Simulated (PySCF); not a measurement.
Level of theory: PySCF 2.14.0 with PBE-D3(BJ)/def2-TZVP // B3LYP-D3(BJ)/def2-TZVP. All species are isolated molecules in the gas phase. One relaxed conformer stands for a flexible species; it need not be the lowest. Excitations are Tamm–Dancoff values on a coarser integration grid. The basis has no diffuse functions, so Rydberg states are missing or too high.

Reference species (SMILES): `O=C(C#N)C` (neutral, multiplicity 1).

The T1 excitation (TDA) is 3.15 eV and the S1 excitation (TDA) is 3.75 eV. The HOMO is -7.07 eV and the S1 oscillator strength is 0.000.

After one change: the T1 excitation (TDA) decreases by 2.18 eV; the S1 excitation (TDA) decreases by 2.27 eV; the HOMO rises by 1.39 eV; the S1 oscillator strength stays essentially unchanged.

**Question.** Which change was made? The new species is one of these.
A) `CC(=O)C=S` (O–C–C–S torsion 180°)
B) `CC(=O)[SiH3]`
C) `BC(C)=O`
D) `C#CC(C)=O`

**Answer.** A, `CC(=O)C=S` (O–C–C–S torsion 180°)
